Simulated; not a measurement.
Results of a calculation; reference values are marked as such.
All-electron atom: the sulfur ion S3+ in [Ne] 3s1 3p1 3d1 (not the ground configuration).

Code: a radial shooting solver on a logarithmic mesh with Libxc functionals. Model: non-relativistic Kohn-Sham, exchange-only B88, spin-polarised, spherical densities, point nucleus; open shells are filled with parallel spins first.

Energy parts (hartree):
part                  energy
total             -394.19471
kinetic            394.19471
electron-nucleus  -918.57688
Hartree            154.14357
exchange           -23.95611

Orbitals (lengths in bohr, moments of r in powers of bohr; <r^-3> diverges for s and p1/2):
orbital,occ.,eigenvalue (hartree),<r^-3>
1s up,1,-89.86256,-
1s down,1,-89.84609,-
2s up,1,-9.33111,-
2s down,1,-9.30070,-
2p up,3,-7.36608,81.19
2p down,3,-7.33395,81.51
3s up,1,-2.01295,-
3p up,1,-1.57360,8.938
3d up,1,-0.96386,0.5608

The highest occupied level is 3d up at -26.228 eV. Spin moment in Bohr magnetons: 3. The density falls to 0.001 e/bohr^3 at r = 3.34 bohr. The electron density at the nucleus is 2671 e/bohr^3. Summed over all electrons, <r^2> = 12.02 bohr^2, which gives a Langevin (diamagnetic) susceptibility term of -9.52 x 10^-6 cm^3/mol. Virial ratio -V/T = 2.00000.

Run time: the calculation behind this needed 0.16 s on one thread (processor not recorded).
